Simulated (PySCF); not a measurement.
Cost against size for one kind of job: GIAO PBE0/pcSseg-1 NMR shielding, non-relativistic, gas phase in PySCF; work: shieldings, ring-centre shieldings, charges and field gradients. Hardware: Arm Neoverse V2, one thread, no GPU, on a shared host. Times come from a shared host and carry two figures at best. Peak memory is the resident size of the whole Python process, interpreter and libraries included.

| species (SMILES) | atoms | electrons | basis functions | SCF cycles | wall time | peak memory |
| --- | --- | --- | --- | --- | --- | --- |
| C=[CH][Ge@H]1[O]C=[C]1F | 12 | 78 | 168 | 13 | 20 s | 0.82 GiB |
| CBn1ccc(OC)c1 | 19 | 66 | 203 | 14 | 32 s | 0.90 GiB |
| CC#C[C@@H]1C[C@]1([SiH3])C=O | 19 | 74 | 210 | 15 | 34 s | 0.86 GiB |
| C#C[C@@H]1C[C@H](C=O)C[SiH2]1 | 19 | 74 | 210 | 16 | 42 s | 1.0 GiB |
| CO[Si@@H]1C[C@@H](C#N)[SiH2]N1 | 19 | 84 | 217 | 14 | ? | ? |
| N#CCO[Si@H]1CC[SiH2]N1 | 19 | 84 | 217 | 14 | 36 s | 0.94 GiB |

Estimate the withheld figures.

`CO[Si@@H]1C[C@@H](C#N)[SiH2]N1`: 36 s, 0.95 GiB.

Which species took longest, and how many times the shortest run?

`C#C[C@@H]1C[C@H](C=O)C[SiH2]1`, at 42 s: about 2.1 times the shortest (20 s).
